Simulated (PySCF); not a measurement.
C$_{2}$H$_{6}$AlCl, triplet, at a GFN2-xTB geometry (such geometries of metal compounds can be far from the true shape) (a higher spin typed on purpose: for a closed-shell molecule this is an excited state); R2SCAN/3-21G (PySCF).

Starting point, a job that works:

PySCF was given this input:
```python
from pyscf import gto, scf, dft

mol = gto.M(
    atom='''
Al    0.271241    0.586158    0.379600
C     1.867871   -0.785804   -0.094239
H     1.500749   -1.739977   -0.458322
H     2.528356   -0.911523    0.754817
H     2.363617   -0.241130   -0.893259
C    -0.276916   -0.987749    1.750137
H    -0.479454   -1.926424    1.244523
H    -1.192939   -0.576001    2.165147
H     0.476783   -1.104691    2.519037
Cl   -1.074646    0.560059   -1.188361
''',
    basis='3-21g',
    charge=0,
    spin=2,
    verbose=4,
)

mf = dft.UKS(mol)
mf.xc = 'r2scan'
mf.kernel()
```

It converges to -778.28696 Eh.

Edit:
```diff
 mf = dft.UKS(mol)
-mf.xc = 'r2scan'
+mf0 = mf
+mf = mf0.density_fit(auxbasis='def2-universal-jkfit')
+mf0.xc = 'r2scan'
 mf.kernel()
```

Task: Predict the outcome of the edited job.

Result: xc was set on the first object after density_fit() had made a second one. The run ends without an error, but with the wrong result: -775.12447 Eh against -778.28696 Eh for the correct input (3.16 Eh). Signs: functional in use LDA,VWN in place of r2scan; <S^2> 2.00 in place of 2.01.

Edit:
```diff
     charge=0,
-    spin=2,
 )
```

Task: What does the program do after this edit?

Result: spin was left out for an open shell. The run ends without an error, but with the wrong result: -778.30642 Eh against -778.28696 Eh for the correct input (-12.21 kcal/mol). Signs: electrons (alpha, beta) 24, 24 in place of 25, 23; <S^2> 0.00 in place of 2.01.

Edit:
```diff
     atom='''
-Al    0.271241    0.586158    0.379600
-C     1.867871   -0.785804   -0.094239
-H     1.500749   -1.739977   -0.458322
-H     2.528356   -0.911523    0.754817
-H     2.363617   -0.241130   -0.893259
-C    -0.276916   -0.987749    1.750137
-H    -0.479454   -1.926424    1.244523
-H    -1.192939   -0.576001    2.165147
-H     0.476783   -1.104691    2.519037
-Cl   -1.074646    0.560059   -1.188361
+Al    0.27124112    0.58615795    0.37960008
+C     1.86787064   -0.78580438   -0.09423932
+H     1.50074856   -1.73997665   -0.45832241
+H     2.52835634   -0.91152303    0.75481727
+Hh     2.36361712   -0.24113003   -0.89325914
+C    -0.27691568   -0.98774869    1.75013729
+H    -0.47945400   -1.92642443    1.24452288
+H    -1.19293851   -0.57600077    2.16514718
+H     0.47678327   -1.10469076    2.51903656
+Cl   -1.07464571    0.56005945   -1.18836066
 ''',
```

Task: What does the program do after this edit?

Result: The element symbol of atom 5 was typed as Hh. The program stops before any SCF cycle: `RuntimeError: Unsupported atom symbol HH`.

Edit:
```diff
 mf.xc = 'r2scan'
+mf.grids.level = 0
 mf.kernel()
```

Task: Predict the outcome of the edited job.

Result: grids.level = 0 is too coarse. The run ends without an error, but with the wrong result: -778.21082 Eh against -778.28696 Eh for the correct input (47.77 kcal/mol). Signs: electrons on the grid 48.001 in place of 48.000.

Edit:
```diff
 mf.xc = 'r2scan'
+mf.disp = 'd3-bj'
 mf.kernel()
```

Task: What happens when this is run?

Result: The dispersion key is misspelt. The program stops before any SCF cycle: `ValueError: Unknown dispersion version d3-bj.`.
